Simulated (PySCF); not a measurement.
The multiplicity was assumed; other spin states weren't computed. The geometry has Oh symmetry (within 0.05 Å) and had no frequency check at the DFT level, so a distortion to lower symmetry isn't ruled out.

```xyz
20

Al     1.5092     1.5073     1.5091
Al     1.5078     1.5095    -1.5082
Al     1.5090    -1.5099     1.5067
Al     1.5077    -1.5077    -1.5102
Al    -1.5075     1.5075     1.5105
Al    -1.5087     1.5098    -1.5070
Al    -1.5081    -1.5094     1.5081
Al    -1.5094    -1.5072    -1.5090
O     -2.0729    -2.0719    -0.0006
O     -2.0732     0.0018    -2.0720
O     -2.0715    -0.0012     2.0738
O     -2.0716     2.0724     0.0024
O     -0.0012    -2.0711    -2.0739
O      0.0006    -2.0741     2.0709
O     -0.0006     2.0743    -2.0717
O      0.0012     2.0711     2.0747
O      2.0724    -2.0730    -0.0024
O      2.0714     0.0012    -2.0733
O      2.0733    -0.0018     2.0715
O      2.0722     2.0723     0.0006
```

Charge 0, multiplicity 1.

Task: Give the Mulliken and meta-Löwdin atomic charges from PBE-D3(BJ)/def2-SVP // PBE0-D3(BJ)/def2-SVP run with PySCF.

Result: 
```
atom  Mulliken (e)  meta-Löwdin (e)
----  ------------  ---------------
Al1           0.84             1.14
Al2           0.84             1.14
Al3           0.84             1.14
Al4           0.84             1.14
Al5           0.84             1.14
Al6           0.84             1.14
Al7           0.84             1.14
Al8           0.84             1.14
O9           -0.56            -0.76
O10          -0.56            -0.76
O11          -0.56            -0.76
O12          -0.56            -0.76
O13          -0.56            -0.76
O14          -0.56            -0.76
O15          -0.56            -0.76
O16          -0.56            -0.76
O17          -0.56            -0.76
O18          -0.56            -0.76
O19          -0.56            -0.76
O20          -0.56            -0.76
```
